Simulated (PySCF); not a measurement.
Stepwise substitution at one centre (In OCH3-C2H5). Gas-phase values, no solvent. One relaxed conformer stands for each flexible species; it need not be the lowest. Strings in code marks are SMILES.

The HOMO from two functionals at the same geometries (CAM-B3LYP-D3(BJ)/def2-SVP), both in PySCF: PBE-D3(BJ)/def2-TZVP and CAM-B3LYP-D3(BJ)/def2-TZVP. 

| species | CAM-B3LYP-D3(BJ)/def2-TZVP (eV) |
|---|---|
| 0 of 3 OCH3 replaced by C2H5 | -9.09 |
| 1 of 3 OCH3 replaced by C2H5 (`[In]([O]C)([CH2]C)[O]C`) | -8.49 |
| 2 of 3 OCH3 replaced by C2H5 (`C[CH2][In]([CH2]C)[O]C`) | -8.08 |
| 3 of 3 OCH3 replaced by C2H5 (`[CH2]([In]([CH2]C)[CH2]C)C`) | -7.73 |

Q: What does PBE-D3(BJ)/def2-TZVP give for each?

A: 
- 0 of 3 OCH3 replaced by C2H5: -6.06
- 1 of 3 OCH3 replaced by C2H5 (`[In]([O]C)([CH2]C)[O]C`): -5.58
- 2 of 3 OCH3 replaced by C2H5 (`C[CH2][In]([CH2]C)[O]C`): -5.39
- 3 of 3 OCH3 replaced by C2H5 (`[CH2]([In]([CH2]C)[CH2]C)C`): -5.33
Over these rows, drawn at random from the members with no instability flagged (it was tested for open shells, ions and some series alone), PBE minus CAM-B3LYP-D3(BJ): mean +2.76 eV, from +2.40 eV to +3.03 eV.
